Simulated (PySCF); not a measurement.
**Core binding energy against partial charge**

Compound: C₆H₁₂OSi.
SMILES with atom numbers: `[CH2:1]=[CH:2][O:3][SiH2:4][CH:5]1[CH2:6][CH2:7][CH2:8]1`

Binding energies: delta-SCF UKS SCAN, pcX-2 on the ionised atom, pcseg-1 elsewhere, spin-free X2C (PySCF). Charges: PBE0/pcSseg-1 ground-state density, for the ionised atom.

```csv
atom,environment,C 1s (eV),Mulliken (e),IAO (e),Hirshfeld (e),ESP (e)
C1,terminal =CH2 carbon,289.82,-0.320,-0.415,-0.152,-0.650
C5,sp3 carbon bound to silicon,290.08,-0.548,-0.400,-0.115,+0.005
C7,four-membered-ring carbon,290.51,-0.236,-0.258,-0.069,+0.138
C6,four-membered-ring carbon,290.59,-0.195,-0.253,-0.066,-0.340
C2,vinylic carbon bearing oxygen,292.07,+0.143,+0.077,+0.030,+0.191
```

Problem. How well does each charge scheme correlate with the binding energies over these sites?

Solution. IAO: r = 1.00, slope 4.4 eV per e; Hirshfeld: r = 0.98, slope 12.6 eV per e; Mulliken: r = 0.90, slope 3.1 eV per e; ESP: r = 0.63, slope 1.5 eV per e. On 5 points no scheme stands out.

Problem. The point-charge model writes a binding energy as kq + V + constant, with V the potential of the other atoms' charges at the site. What does it give with the Hirshfeld charges?

Solution. V = Σ 14.40 eV Å × q/r over all other atoms: +1.49 eV at C1, +1.43 eV at C5, +0.61 eV at C7, +0.60 eV at C6, -1.36 eV at C2. Fitting binding energy − V to q gives k = 29.1 eV per e and leaves an rms residual of 0.35 eV, against 0.14 eV for the fit on q alone. The model has no term for differences in relaxation between sites.

Spin contamination (⟨S²⟩ against 0.75 for a pure doublet) is marked for C 1s of C2 (0.86), which makes this value less certain. Geometry: PBE0-D3(BJ)/def2-SVP, one conformer, isolated molecule.

Shape of the structure used: `[CH2:1]=[CH:2][O:3][SiH2:4][CH:5]1[CH2:6][CH2:7][CH2:8]1`: C1–C2–O3–Si4 -1°, C2–O3–Si4–C5 180°, O3–Si4–C5–C6 164°.

Time and hardware: of two timed runs behind this (inputs of 20 atoms), the shorter took 56 s of wall time and the longer 3.8 min, on one thread of Arm Neoverse N1. For example: PBE0/pcSseg-1 NMR shielding, 56 s. The hosts were shared, so the times are rough.
